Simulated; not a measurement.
The niobium ion Nb3+, configuration [Kr] 4d1.75 5s0.25 (fractional occupations, a model configuration). All-electron calculation, scalar-relativistic Kohn-Sham, BLYP, spin-unpolarised, spherical densities, point nucleus. Program: a radial shooting solver on a logarithmic mesh with Libxc functionals.

Unscreened Slater integrals over Kohn-Sham orbitals (eV).

integral     value
F0(5s,5s)   8.7555
F0(5s,4d)   10.260
G2(5s,4d)   2.2166
F0(5s,4p)   10.798
G1(5s,4p)  0.92207
F0(5s,4s)   10.945
G0(5s,4s)  0.60090
F0(4d,4d)   14.395
F2(4d,4d)   7.2897
F4(4d,4d)   4.7781
F0(4d,4p)   16.307
F2(4d,4p)   7.9724
G1(4d,4p)   9.8731
G3(4d,4p)   6.0274
F0(4d,4s)   16.852
G2(4d,4s)   7.0241
F0(4p,4p)   19.302
F2(4p,4p)   10.172
F0(4p,4s)   20.256
G1(4p,4s)   13.734
F0(4s,4s)   21.390

Derived for the open shells (J is the average intra-shell exchange parameter used in DFT+U). 4d: Racah B = F2/49 - 5 F4/441 = 0.09460 eV, C = 35 F4/441 = 0.3792 eV, C/B = 4.01, F4/F2 = 0.655, J = (F2 + F4)/14 = 0.8620 eV.

Timing: the calculation behind this took 0.11 s of wall time on one thread (processor not recorded).
